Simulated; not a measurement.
Reactions of C₃H₆SeSi (`[SiH3]C=C1C[Se]1`).

Program: an electronic-structure code. Geometries: PBE0-D4/def2-TZVP. ΔE: electronic, gas phase. CCSD(T)/CBS is the MP2 limit (def2-TZVPP, def2-QZVPP) plus CCSD(T) − MP2 in def2-TZVPP, frozen cores. This one scheme is used for every species. Double bonds are as drawn, so ΔE can hold a change between cis and trans. DFT in def2-TZVPP. Elements past krypton have def2 core potentials. For Se, Te outer-core shells are correlated without core-valence functions, which leaves a few kJ/mol of doubt a bond. Scalar relativity is left out up to krypton. Each species was taken in one conformer, which may not be the lowest.

```json
{"reaction": "`[SiH3]/C=C1\\C[Se]1` + `CN(C)N` → `CN(C)N[SiH3]` + `C=C1C[Se]1`", "PBE-D4 (kJ/mol)": "-14", "ωB97X-V (kJ/mol)": "-23", "HF/CBS(def2) (kJ/mol)": "-27", "CCSD(T)/CBS(def2) (kJ/mol)": "-20"}
{"reaction": "`[SiH3]/C=C1\\C[Se]1` + `O[SiH]1[SiH2][SiH2]1` → `O[Si@@H]1[SiH2][Si@H]1[SiH3]` + `C=C1C[Se]1`", "PBE-D4 (kJ/mol)": "-23", "ωB97X-V (kJ/mol)": "-12", "HF/CBS(def2) (kJ/mol)": "-2", "CCSD(T)/CBS(def2) (kJ/mol)": "-13"}
{"reaction": "`[SiH3]/C=C1\\C[Se]1` + `OC(F)(F)F` → `FC(F)(F)O[SiH3]` + `C=C1C[Se]1`", "PBE-D4 (kJ/mol)": "-59", "ωB97X-V (kJ/mol)": "-76", "HF/CBS(def2) (kJ/mol)": "-94", "CCSD(T)/CBS(def2) (kJ/mol)": "-74"}
{"reaction": "`[SiH3]/C=C1\\C[Se]1` + `OC[TeH]` → `[SiH3]OC[TeH]` + `C=C1C[Se]1`", "PBE-D4 (kJ/mol)": "-61", "ωB97X-V (kJ/mol)": "-75", "HF/CBS(def2) (kJ/mol)": "-89", "CCSD(T)/CBS(def2) (kJ/mol)": "-75"}
{"reaction": "`[SiH3]/C=C1\\C[Se]1` + `F[SiH2]P` → `F[SiH]([SiH3])P` + `C=C1C[Se]1`", "PBE-D4 (kJ/mol)": "-2", "ωB97X-V (kJ/mol)": "8", "HF/CBS(def2) (kJ/mol)": "18", "CCSD(T)/CBS(def2) (kJ/mol)": "12"}
{"reaction": "`[SiH3]/C=C1\\C[Se]1` + `CBS` → `CBS[SiH3]` + `C=C1C[Se]1`", "PBE-D4 (kJ/mol)": "-38", "ωB97X-V (kJ/mol)": "-40", "HF/CBS(def2) (kJ/mol)": "-43", "CCSD(T)/CBS(def2) (kJ/mol)": "-40"}
```

Largest T1 diagnostic: 0.015, for `O[Si@@H]1[SiH2][Si@H]1[SiH3]`.

Wall times of runs on species here (6 to 15 atoms): PBE-D4/def2-TZVPP single point (14 runs), 1.3 to 4.3 s each on 2 to 4 threads; wB97X-V/def2-TZVPP single point (14 runs), 3.6 to 15 s each on 2 to 4 threads; CCSD(T)/def2-QZVPP single point, 47 s on one NVIDIA H100 GPU, with 2 threads; CCSD(T)/def2-TZVPP single point (14 runs), 9 s to 18 min each on 2 to 4 threads, plus one NVIDIA H100 GPU for one of the runs. They ran on various AMD EPYC and Arm Neoverse processors (where recorded). Some hosts and some GPUs were shared, so the times are rough. The program was a development build.
